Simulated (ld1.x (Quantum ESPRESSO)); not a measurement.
## Scattering properties, TM potential for boron (B)

| Item | Value |
| --- | --- |
| Element | B (Z = 5) |
| Generator | ld1.x (Quantum ESPRESSO) 7.5 |
| Type | norm-conserving Troullier–Martins (Kleinman–Bylander form) |
| Functional | PBE |
| Relativity | non-relativistic |
| Frozen core | [He] |
| Valence charge | 3 |
| Reference configuration | 2s2 2p0.5 (charge +0.5) |
| Partial waves | 2s (bound): rc 0.95 bohr; 2p (bound): rc 3.40 bohr; 3d channel at 0.05 Ry: rc 3.10 bohr |
| Local potential | the d channel |
| Core correction | none |

The phase is arctan(r·u′/u) with u = r·R(r), unwrapped; energies in Ry, scanned from -3 to 5 Ry. A pole is an energy at which the radial function vanishes at the test radius. The pseudo phase is shifted by a multiple of π to meet the all-electron one at the reference energy, and phase errors are pseudo minus all-electron; the curves can meet again beyond the range given. Levels narrower than the energy grid can be missing from the lists of poles.

```csv
channel,radius (bohr),reference energy (Ry),"poles, all-electron","poles, pseudo",unbroken range about the reference energy with phases within 0.05 rad,phase error 1 Ry above the reference energy (rad)
s,3.70,-1.04,"-0.95, 1.79","-0.95, 1.69",below 0.2,-0.009
p,3.70,-0.59,"-0.47, 1.85","-0.47, 2.15",below 0.2,+0.128
d,3.70,0.05,"1.18, 4.27","1.19, 4.49",below 2.1,+0.003
```

Phases in the d channel:

```json
{"E (Ry)": "-3.00", "all-electron": "1.415", "pseudo": "1.415"}
{"E (Ry)": "-2.52", "all-electron": "1.401", "pseudo": "1.401"}
{"E (Ry)": "-2.04", "all-electron": "1.382", "pseudo": "1.382"}
{"E (Ry)": "-1.56", "all-electron": "1.355", "pseudo": "1.355"}
{"E (Ry)": "-1.08", "all-electron": "1.313", "pseudo": "1.313"}
{"E (Ry)": "-0.60", "all-electron": "1.234", "pseudo": "1.234"}
{"E (Ry)": "-0.12", "all-electron": "1.011", "pseudo": "1.011"}
{"E (Ry)": "0.36", "all-electron": "-0.424", "pseudo": "-0.422"}
{"E (Ry)": "0.84", "all-electron": "-1.415", "pseudo": "-1.413"}
{"E (Ry)": "1.32", "all-electron": "-1.615", "pseudo": "-1.611"}
{"E (Ry)": "1.80", "all-electron": "-1.769", "pseudo": "-1.756"}
{"E (Ry)": "2.28", "all-electron": "-2.190", "pseudo": "-2.087"}
{"E (Ry)": "2.76", "all-electron": "-4.138", "pseudo": "-3.931"}
{"E (Ry)": "3.24", "all-electron": "-4.535", "pseudo": "-4.492"}
{"E (Ry)": "3.72", "all-electron": "-4.644", "pseudo": "-4.620"}
{"E (Ry)": "4.20", "all-electron": "-4.705", "pseudo": "-4.684"}
{"E (Ry)": "4.68", "all-electron": "-4.753", "pseudo": "-4.730"}
```

Timing: the run behind this took 0.57 s of wall time on one thread (processor not recorded).
